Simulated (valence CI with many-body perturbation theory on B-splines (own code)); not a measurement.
The numbers below are computed, except where a source is named.
**Cf34+: what the settings do**

Method: relativistic CI+MBPT: four valence electrons over a frozen Dirac-Fock core [Kr] 4d10 4f14, radial functions for each j: 6 s, 6 p, 5 d, 3 f, 1 g, with the one-electron correlation potential Σ1, the two-electron term Σ2, the three-electron term Σ3, Breit, model QED; selected CI, second order for the rest, scaled by the run's own slope (own B-spline code, finite nucleus).

No measured spectrum was set against this ion. As an estimate, large intervals hold to a few tenths of a per cent, small ones and those within an open d or f shell to about a per cent. The list stops below the first excitations out of the core.

The reference run has the lowest level (5s^2 5p1/2^2) J=0 and an ionisation energy of 1260.54 eV. Its largest variational space holds 6643 state functions.

Levels are named by their leading jj configuration (3d3/2^4 stands for four electrons in 3d with j = 3/2), which in mixed levels can hold well under half, so a name can repeat and another be missing.

Changed runs:
A. three-electron term on → off; scale of Σ1 1 → 0
B. scale of Σ1 1 → 0
C. QED terms on → off
D. scale of Σ1 1 → 2 (bad on purpose)

Excitation energies of the reference run in cm⁻¹, and shifts in cm⁻¹:

| Level | Reference | A | B | C | D |
| --- | --- | --- | --- | --- | --- |
| (5s^2 5p1/2 5p3/2) J=1 | 843360 | -6353 | -6121 | -322 | +6141 |
| (5s^2 5p1/2 5p3/2) J=2 | 866850 | -6280 | -6132 | -318 | +6153 |
| (5s 5p1/2^2 5p3/2) J=2 | 1482840 | -6470 | -6187 | +7567 | +6194 |
| (5s 5p1/2^2 5p3/2) J=1 | 1560530 | -6392 | -6268 | +7438 | +6274 |
| (5s^2 5p3/2^2) J=2 | 1728950 | -12507 | -12254 | -605 | +12296 |
| (5s^2 5p3/2^2) J=0 | 1780160 | -12381 | -12285 | -603 | +12327 |
| Ionisation energy (eV) | 1260.54 | -3.04 | -3.12 | +0.11 | +3.13 |

Run times: 5 timed runs behind this took 81 to 92 s of wall time each (median 87 s), on one thread of Arm Neoverse V1. The hosts were shared with other jobs, which can slow a run.
